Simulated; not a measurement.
Results of a calculation; reference values are marked as such.
Species: Te39+. Configuration: [Ne] 3s2 3p1. Code: a radial shooting solver on a logarithmic mesh with Libxc functionals. Model: scalar-relativistic Kohn-Sham, SCAN, spin-unpolarised, spherical densities, finite nucleus; meta-GGA in the generalised Kohn-Sham scheme; Fermi nuclear charge, rms radius 4.7423 fm.

Local quantities along the radius. ELF = 1/(1 + alpha^2) is the electron localisation function; alpha = (tau - tau_W)/tau_unif compares the Pauli kinetic energy density with that of the uniform gas; 4 pi r^2 rho is in e/bohr; s = |grad rho|/(2 (3 pi^2)^(1/3) rho^(4/3)) is the reduced gradient. tau is taken from the large components.

r (bohr),ELF,alpha,4 pi r^2 rho,s
0.0022,1.000,0.02148,6.935,0.5746
0.002481,1.000,0.02217,8.409,0.5578
0.002797,0.999,0.02305,10.16,0.5439
0.003154,0.999,0.02414,12.22,0.5328
0.003556,0.999,0.02550,14.63,0.5244
0.003977,0.999,0.02705,17.23,0.5188
0.004485,0.999,0.02911,20.40,0.5152
0.005056,0.999,0.03166,24.00,0.5141
0.005701,0.999,0.03487,28.01,0.5154
0.006377,0.999,0.03861,32.12,0.5190
0.00719,0.998,0.04368,36.85,0.5254
0.008106,0.997,0.05024,41.83,0.5346
0.00914,0.997,0.05883,46.91,0.5468
0.01031,0.995,0.07028,51.92,0.5622
0.01153,0.993,0.08461,56.32,0.5796
0.013,0.989,0.1056,60.48,0.6018
0.01465,0.982,0.1353,63.80,0.6277
0.01652,0.969,0.1779,66.01,0.6569
0.01848,0.948,0.2352,66.91,0.6864
0.02083,0.905,0.3249,66.53,0.7182
0.02349,0.827,0.4571,64.87,0.7461
0.02649,0.705,0.6471,62.24,0.7623
0.02986,0.550,0.9050,59.18,0.7546
0.0334,0.417,1.183,56.57,0.7160
0.03766,0.324,1.444,54.83,0.6329
0.04246,0.293,1.554,54.87,0.5184
0.04788,0.324,1.446,57.15,0.4037
0.05355,0.407,1.207,61.21,0.3270
0.06038,0.539,0.9241,66.98,0.2926
0.06808,0.677,0.6912,72.87,0.3051
0.07676,0.776,0.5372,77.11,0.3526
0.08654,0.833,0.4476,77.95,0.4259
0.0968,0.855,0.4118,74.63,0.5145
0.1091,0.847,0.4258,66.61,0.6320
0.1231,0.787,0.5201,55.12,0.7734
0.1387,0.624,0.7755,42.38,0.9274
0.1552,0.371,1.301,31.64,1.038
0.175,0.171,2.200,23.20,1.024
0.1973,0.121,2.700,18.50,0.8183
0.2224,0.191,2.058,16.67,0.6043
0.2508,0.429,1.155,15.89,0.5822
0.2805,0.710,0.6395,14.64,0.7249
0.3163,0.852,0.4170,12.07,1.006
0.3566,0.887,0.3568,8.589,1.427
0.4021,0.863,0.3987,5.159,2.064
0.4497,0.774,0.5400,2.706,3.004
0.5071,0.554,0.8980,1.111,4.698
0.5717,0.240,1.777,0.3639,7.803
0.6446,0.053,4.223,0.09287,13.92
0.7268,0.007,12.19,0.01797,27.01
0.8129,0.001,39.71,0.002939,54.66
0.9166,0.000,176.8,0.0003035,129.2

On this mesh the ELF has minima near r = 0.042, 0.20 bohr, which separate the shells, and maxima near 0.097 (0.85), 0.36 (0.89).

Cost: the calculation behind this took 0.07 s on one thread (processor not recorded).
